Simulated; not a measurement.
Species: B15P15H36 rod of 6 cages (charge 0, multiplicity 1).

Method: PBE-D3(BJ)/def2-SVP. No frequencies were computed at this level.

Input:
```yaml
crystal:
  periodic: [false, false, false]
  atoms:
    - { symbol: B, position_ang: [-0.584451, 1.694819, -0.643356] }
    - { symbol: P, position_ang: [-1.691973, 0.515891, 0.408498] }
    - { symbol: P, position_ang: [0.570854, 0.570851, -1.795977] }
    - { symbol: P, position_ang: [0.560485, 2.771762, 0.449581] }
    - { symbol: B, position_ang: [-2.864444, -0.590253, -0.624463] }
    - { symbol: B, position_ang: [-0.568575, -0.568564, -2.879552] }
    - { symbol: B, position_ang: [-0.591428, -0.591425, 1.578175] }
    - { symbol: B, position_ang: [1.694812, -0.584467, -0.64336] }
    - { symbol: B, position_ang: [1.713422, 1.71341, -2.895312] }
    - { symbol: B, position_ang: [1.67196, 1.67194, 1.627254] }
    - { symbol: B, position_ang: [1.679892, 3.963862, -0.590103] }
    - { symbol: P, position_ang: [-1.702418, -1.702398, -1.775337] }
    - { symbol: P, position_ang: [0.515874, -1.69198, 0.408494] }
    - { symbol: P, position_ang: [0.519477, 0.519467, 2.640423] }
    - { symbol: P, position_ang: [2.771769, 0.560455, 0.449578] }
    - { symbol: P, position_ang: [2.774057, 2.774031, -1.694149] }
    - { symbol: B, position_ang: [-0.590284, -2.864436, -0.624467] }
    - { symbol: B, position_ang: [3.963878, 1.679852, -0.590107] }
    - { symbol: P, position_ang: [-3.945615, -1.751313, 0.488631] }
    - { symbol: P, position_ang: [-1.719701, -1.719687, 2.647866] }
    - { symbol: P, position_ang: [2.780719, 2.780686, 2.725697] }
    - { symbol: P, position_ang: [2.807641, 4.979281, 0.58001] }
    - { symbol: B, position_ang: [-2.856571, -2.856536, -2.835158] }
    - { symbol: B, position_ang: [-2.868551, -2.868524, 1.668239] }
    - { symbol: B, position_ang: [3.959894, 3.959849, 1.757873] }
    - { symbol: P, position_ang: [-1.751354, -3.945598, 0.488627] }
    - { symbol: P, position_ang: [4.979312, 2.807588, 0.580006] }
    - { symbol: B, position_ang: [-5.154417, -2.854518, -0.524726] }
    - { symbol: P, position_ang: [-3.91664, -3.916596, -1.596376] }
    - { symbol: B, position_ang: [-2.854573, -5.154386, -0.52473] }
    - { symbol: H, position_ang: [-1.25168, 2.414149, -1.316603] }
    - { symbol: H, position_ang: [-2.365584, 1.342592, 1.376267] }
    - { symbol: H, position_ang: [-0.131738, 3.596008, 1.395079] }
    - { symbol: H, position_ang: [-3.55307, 0.113808, -1.296343] }
    - { symbol: H, position_ang: [0.154053, -1.251698, -3.541829] }
    - { symbol: H, position_ang: [-1.251703, 0.154072, -3.541826] }
    - { symbol: H, position_ang: [2.414133, -1.251703, -1.316609] }
    - { symbol: H, position_ang: [2.455407, 1.044703, -3.542247] }
    - { symbol: H, position_ang: [1.044723, 2.455403, -3.542244] }
    - { symbol: H, position_ang: [1.0214, 4.688314, -1.260933] }
    - { symbol: H, position_ang: [1.34257, -2.3656, 1.37626] }
    - { symbol: H, position_ang: [-0.181288, 1.290066, 3.579871] }
    - { symbol: H, position_ang: [1.29007, -0.181308, 3.579868] }
    - { symbol: H, position_ang: [3.596009, -0.131778, 1.395072] }
    - { symbol: H, position_ang: [3.666389, 3.666355, -2.340081] }
    - { symbol: H, position_ang: [0.113768, -3.553069, -1.29635] }
    - { symbol: H, position_ang: [4.688323, 1.021353, -1.26094] }
    - { symbol: H, position_ang: [-4.631762, -0.886515, 1.394598] }
    - { symbol: H, position_ang: [-2.342179, -0.880688, 3.591708] }
    - { symbol: H, position_ang: [-0.880706, -2.342176, 3.591706] }
    - { symbol: H, position_ang: [2.027709, 3.502884, 3.651941] }
    - { symbol: H, position_ang: [3.502912, 2.027666, 3.651939] }
    - { symbol: H, position_ang: [2.120226, 5.918503, 1.348759] }
    - { symbol: H, position_ang: [3.604906, 5.887773, -0.108384] }
    - { symbol: H, position_ang: [-2.162661, -3.572482, -3.496011] }
    - { symbol: H, position_ang: [-3.572511, -2.162618, -3.496009] }
    - { symbol: H, position_ang: [-3.527684, -3.527651, 2.406272] }
    - { symbol: H, position_ang: [4.629593, 4.62954, 2.467494] }
    - { symbol: H, position_ang: [-0.886561, -4.631755, 1.394592] }
    - { symbol: H, position_ang: [5.918528, 2.120162, 1.348753] }
    - { symbol: H, position_ang: [5.88781, 3.604845, -0.108388] }
    - { symbol: H, position_ang: [-5.831338, -2.154822, -1.21562] }
    - { symbol: H, position_ang: [-5.779666, -3.537103, 0.231483] }
    - { symbol: H, position_ang: [-4.739602, -4.739548, -2.379279] }
    - { symbol: H, position_ang: [-2.154885, -5.831314, -1.215627] }
    - { symbol: H, position_ang: [-3.537163, -5.77963, 0.23148] }
basis:
  gaussian: { orbitals: def2-svp }
hamiltonian:
  xc: pbe
  dispersion: d3bj
relax:
  max_steps: 150
  f_tol: 0.02
scf:
  lower_state_search: "off"
```

Output:

```
Functional definition: PBE
these checks for a lower state are left out or cut short: stability, starts, cluster_reference, orbital_swaps, neighbouring_geometries, increment
7503 factors; their error is unknown
mean field evaluation 1: about -149901.6945 eV, gradient 1.1e2 eV
mean field evaluation 2: about -147964.0876 eV, gradient 6.7e2 eV
mean field evaluation 4: about -149836.0117 eV, gradient 1.4e2 eV
mean field evaluation 8: about -149941.6743 eV, gradient 2.0e0 eV
mean field evaluation 16: about -149941.5510 eV, gradient 2.1e-2 eV
mean field -149941.55098514 eV, -5510.2503646703 hartree, gradient 4.3e-6 eV, S^2 0.000000; 0 other end points of the search recorded, 0 dependent functions left out
reference -149941.55107560 eV, -5510.2503679946 hartree; 168, 168 occupied and 492, 492 virtual orbitals, 7503 factors
relax step   1: F+E_penalty+E_count = -149946.65918523 eV  Δ(F+E_penalty+E_count) = +0.000e0 eV  max|allowed force component| = 6.028e-1 eV/Å  Δτ_max = 0.0000 Å  (25 SCF iters, accepted)
these checks for a lower state are left out or cut short: stability, starts, cluster_reference, orbital_swaps, neighbouring_geometries, increment
7503 factors; their error is unknown
mean field evaluation 32: about -149942.1797 eV, gradient 9.8e-4 eV
mean field -149942.17969551 eV, -5510.2734693503 hartree, gradient 1.0e-6 eV, S^2 0.000000; 0 other end points of the search recorded, 0 dependent functions left out
reference -149942.17978589 eV, -5510.2734726717 hartree; 168, 168 occupied and 492, 492 virtual orbitals, 7503 factors
relax step   2: F+E_penalty+E_count = -149947.21924870 eV  Δ(F+E_penalty+E_count) = -5.601e-1 eV  max|allowed force component| = 3.334e-1 eV/Å  Δτ_max = 0.0874 Å  (26 SCF iters, accepted)
these checks for a lower state are left out or cut short: stability, starts, cluster_reference, orbital_swaps, neighbouring_geometries, increment
7503 factors; their error is unknown
mean field -149942.32545426 eV, -5510.2788258856 hartree, gradient 1.1e-6 eV, S^2 0.000000; 0 other end points of the search recorded, 0 dependent functions left out
reference -149942.32554476 eV, -5510.2788292115 hartree; 168, 168 occupied and 492, 492 virtual orbitals, 7503 factors
relax step   3: F+E_penalty+E_count = -149947.32130341 eV  Δ(F+E_penalty+E_count) = -1.021e-1 eV  max|allowed force component| = 1.353e-1 eV/Å  Δτ_max = 0.0594 Å  (26 SCF iters, accepted)
these checks for a lower state are left out or cut short: stability, starts, cluster_reference, orbital_swaps, neighbouring_geometries, increment
7503 factors; their error is unknown
mean field -149942.34129029 eV, -5510.2794078491 hartree, gradient 9.7e-7 eV, S^2 0.000000; 0 other end points of the search recorded, 0 dependent functions left out
reference -149942.34138086 eV, -5510.2794111772 hartree; 168, 168 occupied and 492, 492 virtual orbitals, 7503 factors
relax step   4: F+E_penalty+E_count = -149947.32922736 eV  Δ(F+E_penalty+E_count) = -7.924e-3 eV  max|allowed force component| = 4.020e-2 eV/Å  Δτ_max = 0.0166 Å  (27 SCF iters, accepted)
these checks for a lower state are left out or cut short: stability, starts, cluster_reference, orbital_swaps, neighbouring_geometries, increment
7503 factors; their error is unknown
mean field evaluation 64: about -149942.3368 eV, gradient 1.2e-6 eV
mean field -149942.33678841 eV, -5510.2792424080 hartree, gradient 8.4e-6 eV, S^2 0.000000; 0 other end points of the search recorded, 0 dependent functions left out
reference -149942.33687878 eV, -5510.2792457288 hartree; 168, 168 occupied and 492, 492 virtual orbitals, 7503 factors
relax step   5: F+E_penalty+E_count = -149947.32554192 eV  Δ(F+E_penalty+E_count) = +3.685e-3 eV  max|allowed force component| = 9.608e-2 eV/Å  Δτ_max = 0.0253 Å  (23 SCF iters, rejected (line search))
these checks for a lower state are left out or cut short: stability, starts, cluster_reference, orbital_swaps, neighbouring_geometries, increment
7503 factors; their error is unknown
mean field -149942.34404010 eV, -5510.2795089025 hartree, gradient 9.2e-6 eV, S^2 0.000000; 0 other end points of the search recorded, 0 dependent functions left out
reference -149942.34413060 eV, -5510.2795122282 hartree; 168, 168 occupied and 492, 492 virtual orbitals, 7503 factors
relax step   6: F+E_penalty+E_count = -149947.33079013 eV  Δ(F+E_penalty+E_count) = -1.563e-3 eV  max|allowed force component| = 1.096e-2 eV/Å  Δτ_max = 0.0124 Å  (24 SCF iters, accepted)
Total energy: -149947.33088063 eV, -5510.4627719118 hartree
Atom 0 at    -0.575278     1.690827    -0.629967 Å, force     0.000221     0.000277     0.000598 eV/Å
Atom 1 at    -1.711081     0.528227     0.456103 Å, force     0.001494     0.000152     0.000559 eV/Å
Atom 2 at     0.567997     0.567994    -1.785234 Å, force    -0.005937    -0.005937    -0.004041 eV/Å
Atom 3 at     0.571344     2.812480     0.479169 Å, force     0.002986    -0.001185    -0.002696 eV/Å
Atom 4 at    -2.881169    -0.609347    -0.615126 Å, force     0.000567    -0.001138    -0.001268 eV/Å
Atom 5 at    -0.586669    -0.586658    -2.892711 Å, force     0.010960     0.010960     0.004574 eV/Å
Atom 6 at    -0.596469    -0.596466     1.636534 Å, force    -0.000865    -0.000865     0.005079 eV/Å
Atom 7 at     1.690820    -0.575294    -0.629971 Å, force     0.000277     0.000221     0.000598 eV/Å
Atom 8 at     1.706691     1.706679    -2.911832 Å, force     0.009556     0.009556     0.002867 eV/Å
Atom 9 at     1.696478     1.696457     1.666257 Å, force    -0.001632    -0.001632     0.003109 eV/Å
Atom 10 at     1.706425     3.995028    -0.606721 Å, force     0.000882     0.004061     0.000802 eV/Å
Atom 11 at    -1.725675    -1.725654    -1.772366 Å, force    -0.003904    -0.003903     0.001046 eV/Å
Atom 12 at     0.528210    -1.711088     0.456099 Å, force     0.000152     0.001494     0.000559 eV/Å
Atom 13 at     0.535004     0.534994     2.714402 Å, force     0.000702     0.000702     0.005203 eV/Å
Atom 14 at     2.812487     0.571313     0.479166 Å, force    -0.001185     0.002986    -0.002696 eV/Å
Atom 15 at     2.807359     2.807333    -1.729960 Å, force    -0.004406    -0.004406    -0.001686 eV/Å
Atom 16 at    -0.609378    -2.881161    -0.615130 Å, force    -0.001138     0.000567    -0.001268 eV/Å
Atom 17 at     3.995044     1.706384    -0.606725 Å, force     0.004061     0.000882     0.000802 eV/Å
Atom 18 at    -3.998058    -1.765953     0.500772 Å, force    -0.000061    -0.001902     0.000978 eV/Å
Atom 19 at    -1.741847    -1.741833     2.717037 Å, force     0.003854     0.003854     0.005690 eV/Å
Atom 20 at     2.826302     2.826269     2.762665 Å, force     0.001026     0.001026     0.005125 eV/Å
Atom 21 at     2.835921     5.050965     0.561226 Å, force     0.004520     0.003564    -0.000124 eV/Å
Atom 22 at    -2.881127    -2.881092    -2.883346 Å, force     0.006074     0.006074     0.003115 eV/Å
Atom 23 at    -2.894606    -2.894579     1.679233 Å, force    -0.004286    -0.004286    -0.006167 eV/Å
Atom 24 at     4.006225     4.006179     1.738703 Å, force     0.001005     0.001005    -0.003843 eV/Å
Atom 25 at    -1.765995    -3.998041     0.500768 Å, force    -0.001902    -0.000061     0.000978 eV/Å
Atom 26 at     5.050997     2.835867     0.561222 Å, force     0.003564     0.004520    -0.000124 eV/Å
Atom 27 at    -5.194953    -2.893158    -0.566648 Å, force     0.003460    -0.001175    -0.001609 eV/Å
Atom 28 at    -3.966663    -3.966618    -1.664567 Å, force    -0.000647    -0.000647    -0.001563 eV/Å
Atom 29 at    -2.893214    -5.194921    -0.566652 Å, force    -0.001175     0.003460    -0.001609 eV/Å
Atom 30 at    -1.265063     2.444513    -1.300300 Å, force    -0.001367    -0.001069     0.002637 eV/Å
Atom 31 at    -2.443127     1.357753     1.381945 Å, force    -0.000274    -0.001567    -0.001808 eV/Å
Atom 32 at    -0.161348     3.652564     1.392612 Å, force     0.000831    -0.001253    -0.002493 eV/Å
Atom 33 at    -3.566118     0.143673    -1.293466 Å, force    -0.000003     0.001919     0.002189 eV/Å
Atom 34 at     0.180086    -1.284428    -3.547879 Å, force    -0.002253    -0.001687     0.001020 eV/Å
Atom 35 at    -1.284432     0.180106    -3.547876 Å, force    -0.001687    -0.002253     0.001020 eV/Å
Atom 36 at     2.444497    -1.265086    -1.300306 Å, force    -0.001069    -0.001367     0.002637 eV/Å
Atom 37 at     2.481872     1.012230    -3.556443 Å, force    -0.003566    -0.002153     0.001434 eV/Å
Atom 38 at     1.012250     2.481868    -3.556439 Å, force    -0.002153    -0.003566     0.001434 eV/Å
Atom 39 at     1.003180     4.724416    -1.285449 Å, force    -0.002065    -0.003588     0.000773 eV/Å
Atom 40 at     1.357730    -2.443143     1.381938 Å, force    -0.001567    -0.000274    -0.001808 eV/Å
Atom 41 at    -0.205668     1.346401     3.637383 Å, force     0.000759    -0.000227    -0.000866 eV/Å
Atom 42 at     1.346405    -0.205689     3.637380 Å, force    -0.000227     0.000759    -0.000866 eV/Å
Atom 43 at     3.652564    -0.161388     1.392605 Å, force    -0.001253     0.000831    -0.002493 eV/Å
Atom 44 at     3.692208     3.692173    -2.436410 Å, force    -0.002462    -0.002462     0.000663 eV/Å
Atom 45 at     0.143633    -3.566118    -1.293473 Å, force     0.001919    -0.000003     0.002189 eV/Å
Atom 46 at     4.724425     1.003132    -1.285456 Å, force    -0.003588    -0.002065     0.000773 eV/Å
Atom 47 at    -4.753270    -0.923927     1.388453 Å, force    -0.000736    -0.002366    -0.001853 eV/Å
Atom 48 at    -2.434359    -0.889922     3.642820 Å, force    -0.002106    -0.002975    -0.001211 eV/Å
Atom 49 at    -0.889941    -2.434356     3.642818 Å, force    -0.002975    -0.002106    -0.001211 eV/Å
Atom 50 at     2.058658     3.612528     3.679788 Å, force     0.002451     0.001557    -0.001991 eV/Å
Atom 51 at     3.612556     2.058614     3.679787 Å, force     0.001557     0.002451    -0.001991 eV/Å
Atom 52 at     2.114924     5.976496     1.380889 Å, force    -0.001004    -0.002518    -0.001418 eV/Å
Atom 53 at     3.673616     5.956558    -0.161413 Å, force    -0.002294    -0.002181    -0.001514 eV/Å
Atom 54 at    -2.129000    -3.593526    -3.541538 Å, force     0.000219     0.000641    -0.000822 eV/Å
Atom 55 at    -3.593555    -2.128956    -3.541536 Å, force     0.000641     0.000219    -0.000822 eV/Å
Atom 56 at    -3.565998    -3.565965     2.447727 Å, force     0.001560     0.001560     0.003016 eV/Å
Atom 57 at     4.694260     4.694206     2.470756 Å, force    -0.000234    -0.000234    -0.001719 eV/Å
Atom 58 at    -0.923974    -4.753263     1.388447 Å, force    -0.002366    -0.000736    -0.001853 eV/Å
Atom 59 at     5.976521     2.114859     1.380882 Å, force    -0.002518    -0.001004    -0.001418 eV/Å
Atom 60 at     5.956596     3.673554    -0.161417 Å, force    -0.002181    -0.002294    -0.001514 eV/Å
Atom 61 at    -5.863286    -2.134857    -1.261861 Å, force    -0.000267     0.001267     0.000125 eV/Å
Atom 62 at    -5.828125    -3.592347     0.218487 Å, force    -0.001418     0.000608    -0.001894 eV/Å
Atom 63 at    -4.806710    -4.806655    -2.462878 Å, force     0.001594     0.001594     0.000438 eV/Å
Atom 64 at    -2.134920    -5.863262    -1.261868 Å, force     0.001267    -0.000267     0.000125 eV/Å
Atom 65 at    -3.592408    -5.828088     0.218484 Å, force     0.000608    -0.001418    -0.001894 eV/Å
Dipole moment:     4.134324     4.134273     3.958471 e Å
Checks for a lower state left out: stability, starts, cluster_reference, orbital_swaps, neighbouring_geometries, increment
```

Cost: very roughly 12 core-minutes.
